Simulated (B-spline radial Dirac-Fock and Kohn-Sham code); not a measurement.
## Core-level shifts of protactinium with charge state

These are calculated numbers from a radial B-spline solver; the model is relaxed Dirac-Fock hole states (ΔSCF) with Breit and QED corrections and a finite nucleus. Each ion is free and in its tabulated ground configuration. No correlation.

Reference: Pa⁸⁴⁺, [He] 2s2 2p3, with K (1s) 123043.5 eV. Shifts from it, in eV (a dash: the subshell is empty, belongs to an open shell averaged over j, or its hole state is left out as unreliable):

```
  ion  configuration   K (1s)
Pa⁸⁵⁺   [He] 2s2 2p2   +659.5
Pa⁸⁶⁺   [He] 2s2 2p1  +1325.0
Pa⁸⁷⁺       [He] 2s2  +1996.5
Pa⁸⁹⁺            1s2  +3253.7
Pa⁹⁰⁺            1s1  +5462.8
```
